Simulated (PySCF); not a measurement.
Job file and geometry (Å, from PBE0-D3(BJ)/def2-SVP) of an NMR shielding run on SMILES [Cl][Zr+]1234([Cl])([Cl])<-[cH]5[cH]->1[cH]->2[cH-]->3[cH]->45, C5H5Cl3Zr, GIAO B3LYP/pcSseg-1 Zr:def2-TZVP NMR shielding, core potentials past Kr, else non-relativistic, gas phase (PySCF 2.14.0, density-fitted response routines); density fitting, a coarse starting grid and PySCF grid level 2 are the driver's defaults:

```
$ OMP_NUM_THREADS=1 python probes_run.py task.json out

{"job": {"kind": "nmr", "xc": "B3LYP", "basis": {"default": "pcSseg-1", "Zr": "def2-TZVP"}, "pop": false}, "charge": 0, "multiplicity": 1}
Zr     0.075953    -0.000193    -1.349592
C     -1.247503    -0.090522     0.752351
C     -0.502009     1.113557     0.808269
C      0.869240     0.773918     0.884128
C      0.971956    -0.641137     0.891166
C     -0.335285    -1.174643     0.813772
H     -2.330907    -0.171244     0.661702
H     -0.910991     2.121811     0.767015
H      1.704299     1.473977     0.912431
H      1.898482    -1.213049     0.927783
H     -0.597061    -2.231203     0.780764
Cl     2.299833    -0.003115    -2.120628
Cl    -0.958890     1.865395    -2.344260
Cl    -0.956557    -1.867382    -2.341683
```

Task: What does the program print?

Result: 
```
coarse grid: 65416 points
cycle   1  E = -1620.0191919925  dE = -2.786e+00  |g| = 2.466e+00  |ddm| = 5.517e+00
cycle   2  E = -1619.1210517049  dE =  8.981e-01  |g| = 2.801e+00  |ddm| = 5.513e+00
cycle   3  E = -1621.4349085536  dE = -2.314e+00  |g| = 3.281e-01  |ddm| = 4.228e+00
cycle   4  E = -1621.4499872819  dE = -1.508e-02  |g| = 2.226e-01  |ddm| = 6.174e-01
cycle   5  E = -1621.4610716311  dE = -1.108e-02  |g| = 9.068e-02  |ddm| = 2.855e-01
cycle   6  E = -1621.4632119215  dE = -2.140e-03  |g| = 5.979e-03  |ddm| = 8.635e-02
cycle   7  E = -1621.4632183884  dE = -6.467e-06  |g| = 2.904e-03  |ddm| = 6.969e-03
final grid: 132544 points
cycle   8  E = -1621.4630307749  dE =  5.874e-06  |g| = 5.575e-03  |ddm| = 9.422e-03
cycle   9  E = -1621.4630006461  dE =  3.013e-05  |g| = 1.184e-02  |ddm| = 1.671e-02
cycle  10  E = -1621.4630390084  dE = -3.836e-05  |g| = 1.013e-03  |ddm| = 1.154e-02
cycle  11  E = -1621.4630392799  dE = -2.715e-07  |g| = 1.589e-04  |ddm| = 1.055e-03
cycle  12  E = -1621.4630392867  dE = -6.773e-09  |g| = 1.323e-05  |ddm| = 1.688e-04
cycle  13  E = -1621.4630392867  dE = -4.093e-11  |g| = 7.082e-06  |ddm| = 1.872e-05
converged SCF energy = -1621.4630392867

GIAO shielding tensors (ppm)
atom      isotropic    diamagn.    paramagn.     s11        s22        s33       span
  0 Zr         nan         nan         nan        nan        nan        nan        nan
  1 C       59.202     251.808    -192.606     -6.729     30.584    153.752    160.482
  2 C       55.007     251.636    -196.629    -17.243     27.378    154.887    172.130
  3 C       58.053     251.856    -193.804     -9.606     29.707    154.057    163.663
  4 C       57.021     251.799    -194.778    -12.305     29.065    154.302    166.607
  5 C       55.566     251.704    -196.138    -16.097     28.051    154.744    170.840
  6 H       25.067      31.062      -5.995     22.995     24.805     27.401      4.406
  7 H       24.592      31.316      -6.724     23.277     23.978     26.521      3.244
  8 H       24.944      31.102      -6.158     23.002     24.647     27.183      4.181
  9 H       24.829      31.173      -6.344     23.050     24.482     26.956      3.906
 10 H       24.656      31.286      -6.630     23.187     24.142     26.637      3.449
 11 Cl     440.090    1149.620    -709.530    -17.472    503.475    834.265    851.736
 12 Cl     455.237    1149.587    -694.350      4.424    497.474    863.814    859.391
 13 Cl     448.919    1149.600    -700.680     -1.851    495.310    853.299    855.151
```

Task: Turn these shieldings into chemical shifts. Referencing at the same level of theory: TMS for 13C (σref 179.24) and 1H (σref 31.38); 35Cl (σref 930.46) vs HCl.

Result: Averaging equivalent atoms: C 1/2/3/4/5: 122.3; H 6/7/8/9/10: 6.57; Cl 11/12/13: 482 ppm. No reference was computed at this level for Zr. 

Zr is described by an effective core potential, so it has no shielding of its own here; spin–orbit effects on the atoms bonded to it, which can be large, are absent, and the values of these neighbours are rough. The averaged Cl atoms aren't alike in the static structure (σ from 440 to 455 ppm); the average presumes fast exchange among these sites.

Size and cost of the density-fitted run: 222 basis functions, 37 s wall time on 1 thread of an Arm Neoverse V2, shared host; peak memory 1.3 GiB.
